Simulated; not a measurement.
Calculated with an electronic-structure code (gas phase, PBE0-D4/def2-TZVP geometries, no zero-point term in ΔE). CCSD(T)/CBS adds triple-zeta CCSD(T) − MP2 to the extrapolated MP2 energy (def2 sets, frozen cores). Functionals use def2-TZVPP. B3LYP here is the variant with VWN-RPA as its local correlation; programs differ in this. Scalar relativity is left out up to krypton. Each species was taken in one conformer, which may not be the lowest.

`N[Si](F)([SiH3])S` + `F[CH2][ZnH]` → `F[SiH]([SiH3])S` + `[NH2][Zn][CH2]F`  (redistribution)

```tsv
level	ΔE (kJ/mol)	difference from CCSD(T)/CBS
PBE-D4	46.0	0.9
r2SCAN-D4	49.9	4.8
PBE0-D4	52.0	6.9
ωB97M-V	55.2	10.1
B2PLYP	45.5	0.4
PBE	41.5	-3.6
r2SCAN	48.8	3.7
B3LYP	45.7	0.6
HF/def2-TZVPP	58.8	13.7
MP2/def2-TZVPP	44.4	-0.7
SCS-MP2/def2-TZVPP	44.9	-0.2
CCSD/def2-TZVPP	48.9	3.8
MP2/def2-QZVPP	42.3	-2.8
SCS-MP2/def2-QZVPP	43.1	-2.0
HF/CBS(def2)	56.6	11.5
MP2/CBS(def2)	41.9	-3.2
CCSD(T)/CBS	45.1	0
```

Largest T1 diagnostic among the species: 0.015.

In def2-TZVPP, CCSD(T) changes the Hartree–Fock value by −11.2 kJ/mol (the triples alone add −1.3 kJ/mol) and MP2 by −14.4 kJ/mol. The D4 term adds +7.3 kJ/mol with B3LYP and +3.9 kJ/mol with PBE0; it sums over pairs of atoms, weighted by their polarisabilities, and B3LYP, whose exchange is more repulsive, gets the larger term.

Wall times of runs on species here (6 to 11 atoms): PBE-D4/def2-TZVPP single point (4 runs), 2.8 to 3.4 s each; CCSD(T)/def2-TZVPP single point (2 runs), 69 s to 4 min each. They ran on 2 to 4 threads of various Arm Neoverse and Intel Xeon processors. The hosts were shared, and the program was a development build.
